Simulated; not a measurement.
Reactions of C3H6S2Si, SMILES `C#CSS[SiH2]C`.

Computed with an electronic-structure code on PBE0-D4/def2-TZVP structures; ΔE is electronic, products minus reactants. CCSD(T)/CBS is the MP2 limit (def2-TZVPP, def2-QZVPP) plus CCSD(T) − MP2 in def2-TZVPP, frozen cores. This one scheme is used for every species. DFT in def2-TZVPP. Elements past krypton have def2 core potentials. For As, Br, Te outer-core shells are correlated without core-valence functions, which leaves a few kJ/mol of doubt a bond. Scalar relativity is left out up to krypton. One conformer a species, not always the lowest.

```csv
reaction,HF/CBS(def2) (kJ/mol),r2SCAN-D4 (kJ/mol),CCSD/CBS(def2) (kJ/mol)
`C#CSS[SiH2]C` + `OB(O)[TeH]` → `C[SiH2][Te]B(O)O` + `C#CSS`,-9,-4,-10
`C#CSS[SiH2]C` + `BS` → `BS[SiH2]C` + `C#CSS`,4,11,9
`C#CSS[SiH2]C` + `[SiH3]S` → `C#CS[SiH3]` + `C[SiH2]SS`,1,8,3
`C#CSS[SiH2]C` + `[SiH3][AsH2]` → `C[SiH2][SiH2][AsH2]` + `C#CSS`,65,57,59
`C#CSS[SiH2]C` + `[SiH3]Br` → `C[SiH2][SiH2]Br` + `C#CSS`,65,58,61
`C#CSS[SiH2]C` + H₂ → `C#C` + `C[SiH2]SS`,-83,-39,-62
`C#CSS[SiH2]C` + `O[SiH2]O` → `C[SiH2][SiH](O)O` + `C#CSS`,84,78,81
```

(1) Give the CCSD(T)/CBS values in the same order. (An estimate is asked.)

Largest T1 diagnostic: 0.015, for `BS`.

## Answers

(1) The program gave: -8, 10, 4, 60, 62, -54, 82 kJ/mol.

Wall times of runs on species here (2 to 13 atoms): PBE0-D4/def2-TZVPP single point (17 runs), 0.05 to 6 s each on 2 to 4 threads, plus one NVIDIA H100 GPU for 3 of the runs; PBE0-D4/def2-TZVP vibrational analysis (12 runs), 0.15 s to 3.6 min each on 2 to 4 threads. They ran on various AMD EPYC, Arm Neoverse and Intel Xeon processors (where recorded). Some hosts and some GPUs were shared, and the program was a development build.
